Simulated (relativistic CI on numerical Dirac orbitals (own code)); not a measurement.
Level scheme of Cf2+

Method of calculation: Dirac-Coulomb-Breit CI, separate exchange-only KLI orbitals for each configuration, model QED (radiative potential, 1s self-energy scaled to tabulated hydrogen-like ionisation energies), valence Slater integrals scaled by 0.85 (own radial code, finite nucleus).

Configurations in the expansion (outside the closed core [Rn]): 5f¹⁰.

The lowest level is 5f¹⁰ ⁵I8, with 78 % of that term; Hund's rules for 5f¹⁰ give ⁵I with J = 8, in agreement.

```
No.  Configuration  Term   J  E (cm⁻¹)   %  Next component (%)  Landé g  jj configuration (%)
  1           5f¹⁰    ⁵I   8       0.0  78               20 ³K    1.219          5f7/2^4 (79)
  2           5f¹⁰    ⁵I   7    8873.3  90                9 ³K    1.162  5f5/2^5 5f7/2^5 (87)
  3           5f¹⁰    ³G   5   10616.9  40               29 ⁵F    1.194          5f7/2^4 (84)
  4           5f¹⁰    ⁵I   6   11987.8  59               28 ³H    1.107          5f7/2^4 (39)
  5           5f¹⁰    ³D   2   12939.7  27               25 ³P    1.292          5f7/2^4 (92)
  6           5f¹⁰    ⁵I   4   16531.9  32               25 ³H    0.912          5f7/2^4 (47)
  7           5f¹⁰    ⁵I   5   16662.3  52               25 ⁵F    1.062  5f5/2^5 5f7/2^5 (71)
  8           5f¹⁰    ⁵F   4   17342.8  50               21 ³F    1.161  5f5/2^5 5f7/2^5 (48)
  9           5f¹⁰    ³K   8   17465.7  42               19 ⁵I    1.095  5f5/2^5 5f7/2^5 (68)
 10           5f¹⁰    ⁵G   6   19636.1  64               22 ⁵I    1.248  5f5/2^5 5f7/2^5 (41)
 11           5f¹⁰    ⁵S   2   20100.5  51               15 ⁵F    1.562  5f5/2^5 5f7/2^5 (68)
 12           5f¹⁰    ⁵F   3   21011.1  68               17 ³D    1.238  5f5/2^5 5f7/2^5 (87)
 13           5f¹⁰    ³G   4   21250.7  29               27 ⁵G    1.142  5f5/2^5 5f7/2^5 (57)
 14           5f¹⁰    ⁵F   1   21747.7  44               44 ³D    0.390  5f5/2^5 5f7/2^5 (92)
 15           5f¹⁰    ⁵F   5   22706.4  35               33 ⁵G    1.257  5f5/2^5 5f7/2^5 (68)
 16           5f¹⁰    ³L   9   23587.3  84               16 ³M    1.095  5f5/2^5 5f7/2^5 (99)
 17           5f¹⁰    ³K   7   24170.8  58               18 ³I    1.025  5f5/2^5 5f7/2^5 (70)
 18           5f¹⁰    ³F   2   25264.3  44               19 ¹D    0.798  5f5/2^5 5f7/2^5 (57)
 19           5f¹⁰    ³F   4   25539.2  29               25 ⁵I    1.090  5f5/2^5 5f7/2^5 (35)
 20           5f¹⁰    ³H   6   26537.0  57               19 ⁵G    1.159  5f5/2^4 5f7/2^6 (53)
 21           5f¹⁰    ⁵G   3   26808.7  41               33 ³F    1.039  5f5/2^5 5f7/2^5 (89)
 22           5f¹⁰    ³M  10   28130.3  93                7 ¹N    1.092  5f5/2^5 5f7/2^5 (91)
 23           5f¹⁰    ⁵G   5   28217.5  46               21 ⁵I    1.123  5f5/2^4 5f7/2^6 (48)
 24           5f¹⁰    ³K   6   28846.0  55               19 ¹I    0.949  5f5/2^5 5f7/2^5 (58)
 25           5f¹⁰    ⁵F   2   30443.9  54               11 ³P    1.141  5f5/2^4 5f7/2^6 (77)
 26           5f¹⁰    ³D   3   31043.5  34               29 ³F    1.258  5f5/2^5 5f7/2^5 (73)
 27           5f¹⁰    ¹L   8   32105.2  47               33 ³L    1.003  5f5/2^5 5f7/2^5 (50)
 28           5f¹⁰    ³P   0   32492.7  84               13 ⁵D           5f5/2^4 5f7/2^6 (51)
 29           5f¹⁰    ³I   5   32519.3  41               21 ³G    0.991  5f5/2^5 5f7/2^5 (70)
 30           5f¹⁰    ³P   1   32617.8  69               27 ⁵F    1.081  5f5/2^4 5f7/2^6 (70)
 31           5f¹⁰    ³L   8   32812.3  36               30 ³K    1.017  5f5/2^4 5f7/2^6 (86)
 32           5f¹⁰    ³G   3   33020.0  38               24 ³F    0.994  5f5/2^4 5f7/2^6 (83)
 33           5f¹⁰    ¹G   4   33099.2  38               29 ⁵D    1.122  5f5/2^5 5f7/2^5 (61)
 34           5f¹⁰    ³I   7   33491.1  53               26 ¹K    1.085  5f5/2^5 5f7/2^5 (51)
 35           5f¹⁰    ³I   6   34353.4  54               17 ³H    1.029  5f5/2^5 5f7/2^5 (48)
 36           5f¹⁰    ⁵G   2   34411.2  29               23 ³F    0.840  5f5/2^4 5f7/2^6 (55)
 37           5f¹⁰    ⁵G   4   35257.6  32               26 ³G    1.058  5f5/2^4 5f7/2^6 (67)
 38           5f¹⁰    ³P   2   36049.7  26               24 ¹D    1.172  5f5/2^4 5f7/2^6 (81)
 39           5f¹⁰    ³F   4   36175.6  32               32 ⁵G    1.137  5f5/2^4 5f7/2^6 (63)
 40           5f¹⁰    ³L   7   36706.2  56               20 ³I    0.959  5f5/2^4 5f7/2^6 (71)
 41           5f¹⁰    ³H   4   37037.7  18               17 ⁵D    1.108  5f5/2^4 5f7/2^6 (38)
 42           5f¹⁰    ³M   9   37119.3  84               16 ³L    1.026  5f5/2^4 5f7/2^6 (99)
 43           5f¹⁰    ⁵D   2   37755.1  34               31 ³F    1.108  5f5/2^5 5f7/2^5 (46)
 44           5f¹⁰    ⁵D   1   38610.0  70               13 ³P    1.276  5f5/2^5 5f7/2^5 (60)
 45           5f¹⁰    ³H   6   38870.5  45               28 ³K    1.042  5f5/2^4 5f7/2^6 (49)
```

Energies count from the lowest computed level. Filled j subshells are mostly left out of the jj labels.

The mean weight of the leading LS term, summed over parents, in these 45 levels is 50 %, and that of the leading jj configuration (from the same eigenvectors) 66 %, so jj coupling describes them better and the LS labels are nominal.

One configuration and one scale for all Slater integrals: terms of lower spin can come out thousands of cm⁻¹ low, and their order can be wrong.

LS names give the leading component of a level, which can be under half, so a name can repeat, a term be missing and a line seem to break the LS rules.

Time and hardware: the run behind this took 0.16 s (wall time) on one thread (processor not recorded).
